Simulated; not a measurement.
The numbers below are computed, except where a source is named.
W V, configuration [Xe] 4f14 5d2.

Code: a radial shooting solver on a logarithmic mesh with Libxc functionals. Model: Dirac Kohn-Sham, LDA (Slater exchange, Perdew-Wang correlation), spin-unpolarised, spherical densities, point nucleus; open shells fill j = l - 1/2 first.

Energy parts (eV):
part                       energy
total                  -439551.55
kinetic                 495228.89
electron-nucleus      -1095270.24
Hartree                 169040.88
exchange-correlation     -8551.08

Orbitals (lengths in bohr, moments of r in powers of bohr; r(max) is where P^2 peaks):
1s1/2: occ. 2; eigenvalue (eV) -69385.15; r(max) 0.01146
2s1/2: occ. 2; eigenvalue (eV) -12004.88; r(max) 0.06591
2p1/2: occ. 2; eigenvalue (eV) -11484.80; r(max) 0.04897
2p3/2: occ. 4; eigenvalue (eV) -10133.40; r(max) 0.05581
3s1/2: occ. 2; eigenvalue (eV) -2797.498; r(max) 0.1857
3p1/2: occ. 2; eigenvalue (eV) -2565.539; r(max) 0.1738
3p3/2: occ. 4; eigenvalue (eV) -2273.382; r(max) 0.1879
3d3/2: occ. 4; eigenvalue (eV) -1881.755; r(max) 0.1470
3d5/2: occ. 6; eigenvalue (eV) -1818.169; r(max) 0.1509
4s1/2: occ. 2; eigenvalue (eV) -610.8524; r(max) 0.4212
4p1/2: occ. 2; eigenvalue (eV) -514.7041; r(max) 0.4208
4p3/2: occ. 4; eigenvalue (eV) -446.7639; r(max) 0.4506
4d3/2: occ. 4; eigenvalue (eV) -288.6169; r(max) 0.4471
4d5/2: occ. 6; eigenvalue (eV) -276.0985; r(max) 0.4565
4f5/2: occ. 6; eigenvalue (eV) -77.9385; r(max) 0.4253
4f7/2: occ. 8; eigenvalue (eV) -75.6891; r(max) 0.4303
5s1/2: occ. 2; eigenvalue (eV) -121.9963; r(max) 0.9608
5p1/2: occ. 2; eigenvalue (eV) -93.0678; r(max) 1.028
5p3/2: occ. 4; eigenvalue (eV) -82.7607; r(max) 1.110
5d3/2: occ. 2; eigenvalue (eV) -44.2986; r(max) 1.384
5d5/2: occ. 0; eigenvalue (eV) -43.2089; r(max) 1.418
6s1/2: occ. 0; eigenvalue (eV) -38.3417; r(max) 2.266
6p1/2: occ. 0; eigenvalue (eV) -30.8586; r(max) 2.556
6p3/2: occ. 0; eigenvalue (eV) -28.9083; r(max) 2.725

The highest occupied level is 5d3/2 at -44.299 eV. For comparison, the ionisation energy in NIST's Atomic Spectra Database is 51.6 eV (semi-empirical). In exact Kohn-Sham theory the highest level is minus the ionisation energy, but local and semilocal functionals leave it too shallow, through self-interaction and a potential that decays too fast; potentials with the right tail come closer. Summed over all electrons, <r^2> = 31.08 bohr^2, which gives a Langevin (diamagnetic) susceptibility term of -24.6 x 10^-6 cm^3/mol.

Beside tabulated values, note that spin-unpolarised runs miss the spin-polarisation part of the exchange energy of open shells.

Cost: the run behind this took 0.17 s on one thread (processor not recorded).
